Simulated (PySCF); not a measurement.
CH3FMg (SMILES [CH3][Mg][F]), singlet, geometry from GFN2-xTB (such geometries of metal compounds can be far from the true shape); PBE/def2-SVP, IEF-PCM(acetonitrile) run with PySCF.

Input for PySCF:
```python
from pyscf import gto, scf, dft, solvent

mol = gto.Mole()
mol.atom = '''
    Mg    0.465873    0.322742   -0.190490
    F    -0.947601    0.926816   -0.963226
    C     0.343908   -1.265897    1.143155
    H     0.248589   -2.183606    0.572098
    H    -0.566449   -1.100739    1.710473
    H     1.192337   -1.334516    1.813409
'''
mol.basis = 'def2-svp'
mol.charge = 0
mol.spin = 0
mol.verbose = 4
mol.build()

mf = dft.RKS(mol)
mf.xc = 'pbe'
mf = mf.PCM()
mf.with_solvent.method = 'IEF-PCM'
mf.with_solvent.eps = 35.688
mf.kernel()
```

Output, abridged:

```
PySCF version 2.14.0

[INPUT] verbose = 4
[INPUT] num. atoms = 6
[INPUT] num. electrons = 30
[INPUT] charge = 0
[INPUT] spin (= nelec alpha-beta = 2S) = 0
[INPUT] symmetry False subgroup None
[INPUT] Mole.unit = angstrom
[INPUT] Symbol           X                Y                Z      unit          X                Y                Z       unit  Magmom
[INPUT]  1 Mg     0.465873000000   0.322742000000  -0.190490000000 AA    0.880372378829   0.609893988894  -0.359973929468 Bohr   0.0
[INPUT]  2 F     -0.947601000000   0.926816000000  -0.963226000000 AA   -1.790706365364   1.751428407865  -1.820233336060 Bohr   0.0
[INPUT]  3 C      0.343908000000  -1.265897000000   1.143155000000 AA    0.649891932047  -2.392198631909   2.160249867927 Bohr   0.0
[INPUT]  4 H      0.248589000000  -2.183606000000   0.572098000000 AA    0.469765127580  -4.126417303957   1.081108536411 Bohr   0.0
[INPUT]  5 H     -0.566449000000  -1.100739000000   1.710473000000 AA   -1.070433473534  -2.080095244628   3.232325513463 Bohr   0.0
[INPUT]  6 H      1.192337000000  -1.334516000000   1.813409000000 AA    2.253190378186  -2.521869748850   3.426846361821 Bohr   0.0

nuclear repulsion = 80.9527579181909
number of shells = 29
number of NR pGTOs = 105
number of NR cGTOs = 61
basis = def2-svp
ecp = {}

******** <class 'pyscf.solvent._attach_solvent.PCMRKS'> ********
method = PCMRKS
initial guess = minao
damping factor = 0
level_shift factor = 0
DIIS = <class 'pyscf.scf.diis.CDIIS'>
diis_start_cycle = 1
diis_space = 8
diis_damp = 0
SCF conv_tol = 1e-09
SCF conv_tol_grad = None
SCF max_cycles = 50
direct_scf = True
direct_scf_tol = 1e-13
XC library pyscf.dft.libxc version 7.1.2
    S. Lehtola, C. Steigemann, M. J. T. Oliveira, and M. A. L. Marques,  SoftwareX 7, 1–5 (2018)
XC functionals = pbe
    J. P. Perdew, K. Burke, and M. Ernzerhof,  Phys. Rev. Lett. 77, 3865 (1996)
    J. P. Perdew, K. Burke, and M. Ernzerhof,  Phys. Rev. Lett. 78, 1396 (1997)
    J. P. Perdew, K. Burke, and M. Ernzerhof,  Phys. Rev. Lett. 77, 3865 (1996)
    J. P. Perdew, K. Burke, and M. Ernzerhof,  Phys. Rev. Lett. 78, 1396 (1997)
radial grids:
    Treutler-Ahlrichs [JCP 102, 346 (1995); DOI:10.1063/1.469408] (M4) radial grids

becke partition: Becke, JCP 88, 2547 (1988); DOI:10.1063/1.454033
pruning grids: <function nwchem_prune>
grids dens level: 3
symmetrized grids: False
atomic radii adjust function: <function treutler_atomic_radii_adjust>
small_rho_cutoff = 0
******** <class 'pyscf.solvent.pcm.PCM'> (In testing) ********

WARN: PCM is an experimental feature. It is still in testing.
Features and APIs may be changed in the future.

lebedev_order = 29 (302 grids per sphere)
eps = 35.688
frozen = False
Set gradient conv threshold to 3.16228e-05
Initial guess from minao.
tot grids = 76384
PCM E_diel = -0.00116814647140265
Solvent Energy = -0.00116814647140265
init E= -339.285828782386
  HOMO = -0.301607247170232  LUMO = -0.0878826860818931  gap/eV = 5.81574
PCM E_diel = -0.0473888494035817
Solvent Energy = -0.0473888494035817
cycle= 1 E= -339.259207325119  delta_E= 0.0266  |g|= 0.899  |ddm|= 2.49
  HOMO = -0.0740095487021986  LUMO = -0.000774189031348627  gap/eV = 1.99284
PCM E_diel = -0.0042855935351682
Solvent Energy = -0.0042855935351682
cycle= 2 E= -338.379852147371  delta_E= 0.879  |g|= 2.24  |ddm|= 2.71
  HOMO = -0.185756334348859  LUMO = -0.0490421845223548  gap/eV = 3.72018
PCM E_diel = -0.0300613475133122
Solvent Energy = -0.0300613475133122
cycle= 3 E= -339.421931299911  delta_E= -1.04  |g|= 0.24  |ddm|= 2.03
  HOMO = -0.218849478886795  LUMO = -0.0541748804382332  gap/eV = 4.48102
PCM E_diel = -0.032114519139059
Solvent Energy = -0.032114519139059
cycle= 4 E= -339.429769857196  delta_E= -0.00784  |g|= 0.159  |ddm|= 0.381
  HOMO = -0.199902589640586  LUMO = -0.0500302654318814  gap/eV = 4.07823
PCM E_diel = -0.0303052858803463
Solvent Energy = -0.0303052858803463
cycle= 5 E= -339.436479552858  delta_E= -0.00671  |g|= 0.0103  |ddm|= 0.152
  HOMO = -0.200223392735993  LUMO = -0.0504154851461971  gap/eV = 4.07648
PCM E_diel = -0.0303402275795436
Solvent Energy = -0.0303402275795436
cycle= 6 E= -339.436499517223  delta_E= -2e-05  |g|= 0.00206  |ddm|= 0.00979
  HOMO = -0.200245180201564  LUMO = -0.0504339615428413  gap/eV = 4.07657
PCM E_diel = -0.0303777118963065
Solvent Energy = -0.0303777118963065
cycle= 7 E= -339.436500403849  delta_E= -8.87e-07  |g|= 0.000188  |ddm|= 0.00207
  HOMO = -0.20027297330295  LUMO = -0.050439360479686  gap/eV = 4.07718
PCM E_diel = -0.0303811111869665
Solvent Energy = -0.0303811111869665
cycle= 8 E= -339.4365004143  delta_E= -1.05e-08  |g|= 1.69e-05  |ddm|= 0.000215
  HOMO = -0.200274718436875  LUMO = -0.0504390028999135  gap/eV = 4.07724
PCM E_diel = -0.0303811759801724
Solvent Energy = -0.0303811759801724
cycle= 9 E= -339.436500414372  delta_E= -7.2e-11  |g|= 1.29e-06  |ddm|= 1.81e-05
  HOMO = -0.200274309300047  LUMO = -0.0504388225645926  gap/eV = 4.07723
PCM E_diel = -0.0303811618405109
Solvent Energy = -0.0303811618405109
Extra cycle  E= -339.436500414371  delta_E= 9.09e-13  |g|= 1.53e-06  |ddm|= 3.25e-06
converged SCF energy = -339.436500414371
```
